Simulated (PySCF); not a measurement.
**Telling isomers of C4H5F3O2Si apart by NMR**

Computed data (PySCF 2.14): PBE0/pcSseg-1 with gauge-including orbitals, GFN2-xTB geometry. Single conformer, non-relativistic, rapidly exchanging positions averaged, in vacuum.

Referencing at the same level of theory: ¹H (31.72 ppm) and ¹³C (186.93 ppm) vs TMS. Splittings of carbon signals by F and P are missing where no couplings were computed. Where no couplings were computed, multiplicities follow the n + 1 count of equivalent neighbours, and m marks all less simple cases (inequivalent or close neighbours, rings, F or P nearby). Shifts are as computed. Against solution values, carbons near 30 ppm lie about +3 ppm off and those near 130 ppm about +5 ppm. Of 1211 compounds with measured shifts, 218 miss one by over three times the rms of a fit or turn the order of signals round; such compounds aren't used in these exercises. OH and NH positions are gas-phase values without hydrogen bonding to other molecules.

(1) Tabulate the signals of `O=C/C([SiH3])=C/OC(F)(F)F`, `O=C/C(=C/C(F)(F)F)[SiH2]O`, `O=CO/C([SiH3])=C\C(F)(F)F`, `O=C/C(=C/C(F)(F)F)O[SiH3]` and their relative energies.

(2) What is the quickest way to tell O=CO/C([SiH3])=C\C(F)(F)F from O=C/C(=C/C(F)(F)F)O[SiH3]?

(3) What is the quickest way to tell O=C/C(=C/C(F)(F)F)[SiH2]O from O=CO/C([SiH3])=C\C(F)(F)F?

(4) What is the quickest way to tell O=C/C([SiH3])=C/OC(F)(F)F from O=C/C(=C/C(F)(F)F)[SiH2]O?

Answers

(1) 
```json
{"SMILES": "O=C/C([SiH3])=C/OC(F)(F)F", "carbon types": "2×C 2×CH", "δC": "196.1, 170.9, 130.6, 130.2", "δH": "9.82 (s, 1H), 7.73 (m, 1H), 4.26 (s, 3H)", "E rel. (kcal/mol)": "20.6"}
{"SMILES": "O=C/C(=C/C(F)(F)F)[SiH2]O", "carbon types": "2×C 2×CH", "δC": "199.7, 168.2, 142.2, 133.4", "δH": "10.35 (s, 1H), 6.76 (m, 1H), 5.30 (s, 2H), 2.27 (br s, 1H)", "E rel. (kcal/mol)": "0.0"}
{"SMILES": "O=CO/C([SiH3])=C\\C(F)(F)F", "carbon types": "2×C 2×CH", "δC": "166.3, 165.3, 131.1, 126.2", "δH": "8.17 (s, 1H), 6.02 (m, 1H), 4.61 (s, 3H)", "E rel. (kcal/mol)": "18.0"}
{"SMILES": "O=C/C(=C/C(F)(F)F)O[SiH3]", "carbon types": "2×C 2×CH", "δC": "190.5, 158.1, 132.7, 115.5", "δH": "9.93 (s, 1H), 6.29 (m, 1H), 5.40 (s, 3H)", "E rel. (kcal/mol)": "12.1"}
```

Energies are electronic energies at PBE0/pcSseg-1 on these geometries, without zero-point or thermal terms, each for the one conformer computed, which needn't be the lowest.

(2) Both give the same number of carbon signals, with the same numbers of each carbon type, so the positions decide. The first has an ester carbonyl carbon (CH) at 166.3 ppm, the second an aldehyde carbonyl carbon (CH) at 190.5 ppm. In the proton spectra the most deshielded non-exchanging signals are 8.17 (s, 1H) and 9.93 (s, 1H).

(3) Both give the same number of carbon signals, with the same numbers of each carbon type, so the positions decide. The first has an aldehyde carbonyl carbon (CH) at 199.7 ppm, the second an ester carbonyl carbon (CH) at 166.3 ppm. In the proton spectra the most deshielded non-exchanging signals are 10.35 (s, 1H) and 8.17 (s, 1H).

(4) Both give the same number of carbon signals, with the same numbers of each carbon type, so the positions decide. The first has an alkene carbon bearing oxygen (CH) at 170.9 ppm, the second an α carbon of a C=C–C=O unit (C) at 168.2 ppm. Their most deshielded carbons lie at 196.1 and 199.7 ppm. In the proton spectra the most deshielded non-exchanging signals are 9.82 (s, 1H) and 10.35 (s, 1H).

Cost: 4 timed runs behind this (PBE0/pcSseg-1 NMR shielding; inputs of 15 atoms) took 63 s to 2.4 min of wall time each, on one thread of various Arm Neoverse and Intel Xeon processors. The hosts were shared with other jobs.
